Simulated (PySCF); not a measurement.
C6H6O, SMILES C#CCC1=CCO1. Atoms are numbered in the order given.

```xyz
13

C      2.7910     0.9826    -0.3258
C      1.9675     0.1309    -0.0797
C      0.9691    -0.8992     0.2180
C     -0.4344    -0.3897     0.2161
C     -1.4829    -0.2646     1.0504
C     -2.2202     0.3452    -0.1191
O     -1.0061     0.1477    -0.9217
H      3.5188     1.7400    -0.5468
H      1.0513    -1.7110    -0.5282
H      1.1694    -1.3495     1.2039
H     -1.7025    -0.4860     2.0904
H     -3.0607    -0.2237    -0.5478
H     -2.4689     1.4168    -0.0581
```

Geometry optimised at B3LYP-D3(BJ)/def2-SVP. The structure was generated by enumeration, and PubChem lists no compound with its InChIKey, so it may never have been made. One conformer was computed; it need not be the lowest.

Two levels are set side by side: PBE/pcSseg-1 (PySCF) and B3LYP/pcSseg-1 (PySCF). GIAO shifts against H2O (¹⁷O), TMS (¹H), TMS (¹³C) at the same level; non-relativistic, no solvent, atoms listed together averaged. Differences are taken from unrounded values.

```json
[
 {"quantity": "δ(¹³C) of C1 (ppm)", "B3LYP": "75.0", "PBE": "74.0", "PBE minus B3LYP": "-1.1"},
 {"quantity": "δ(¹³C) of C2 (ppm)", "B3LYP": "81.4", "PBE": "80.9", "PBE minus B3LYP": "-0.5"},
 {"quantity": "δ(¹³C) of C3 (ppm)", "B3LYP": "25.3", "PBE": "26.4", "PBE minus B3LYP": "1.1"},
 {"quantity": "δ(¹³C) of C4 (ppm)", "B3LYP": "175.2", "PBE": "169.8", "PBE minus B3LYP": "-5.4"},
 {"quantity": "δ(¹³C) of C5 (ppm)", "B3LYP": "109.0", "PBE": "105.7", "PBE minus B3LYP": "-3.3"},
 {"quantity": "δ(¹³C) of C6 (ppm)", "B3LYP": "82.6", "PBE": "83.3", "PBE minus B3LYP": "0.7"},
 {"quantity": "δ(¹⁷O) of O7 (ppm)", "B3LYP": "188.2", "PBE": "199.9", "PBE minus B3LYP": "11.7"},
 {"quantity": "δ(¹H) of H8 (ppm)", "B3LYP": "2.06", "PBE": "1.95", "PBE minus B3LYP": "-0.11"},
 {"quantity": "δ(¹H) of H11 (ppm)", "B3LYP": "5.85", "PBE": "5.83", "PBE minus B3LYP": "-0.02"},
 {"quantity": "δ(¹H) of H12, H13 (ppm)", "B3LYP": "5.34", "PBE": "5.42", "PBE minus B3LYP": "0.08"}
]
```

Rough cost on one machine, each run with all the roots and properties that it gave: B3LYP against PBE within a factor of 2.
